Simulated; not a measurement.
Problem. Calculated with a radial shooting solver on a logarithmic mesh with Libxc functionals: Dirac Kohn-Sham, PBE, spin-unpolarised, spherical densities, point nucleus; open shells are shared between the two j in proportion to 2j + 1. Each species is in its NIST ground configuration. Rank Te+, Po+, Se+, O+, S+ by Delta-SCF ionisation energy (eV), largest first.

Solution. O+ 33.586, S+ 22.284, Se+ 20.353, Te+ 17.949, Po+ 17.197.

Timing: 10 timed runs behind this took 0.05 to 0.22 s of wall time each (median 0.12 s), on one thread (processor not recorded).
